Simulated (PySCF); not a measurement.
## Electron correlation in Bh⁶⁶⁺ (bohrium, charge +66)

[Kr] 4d5, high-spin 6S determinant. All numbers are calculated (PySCF 2.14, scalar relativity by spin-free X2C-1e, in an uncontracted even-tempered set (17 s from 11 bohr⁻², ratio 2.5; 14 p from 14 bohr⁻², ratio 2.5; 8 d from 14 bohr⁻², ratio 2.5; 4 f from 63 bohr⁻², ratio 2.7; 3 g from 95 bohr⁻², ratio 2.7)). Frozen: [Ar] 3d10; 13 electrons correlated; the 32 highest virtual orbitals of each spin left out.

| level | correlation energy (mhartree) |
| --- | --- |
| CCSD | -285.78 |
| (T) | -0.35 |
| CCSD(T) | -286.13 |

Diagnostics: T1 = 0.00012, D1 = 0.0002, largest double amplitude 0.014.

Q: Is a single reference adequate?

A: Yes, within this model without spin-orbit coupling: T1 lies below 0.03 and no double amplitude reaches 0.07.

At this charge the one-electron X2C treatment keeps the bare 1/r₁₂, with no two-electron picture change or Breit term. The effect here is smaller than on the frozen 1s shell; and a scalar Hamiltonian misses the large spin-orbit splitting of the p shells, which matters for ns² → np² pairs.

Spin-orbit coupling is strong in this species, so the high-spin LS determinant is a model state.

Cost: the PySCF run behind this took 2.7 min on one thread of Arm Neoverse V1. The host was shared with other jobs. Work shared with other runs, such as the integrals, isn't counted.
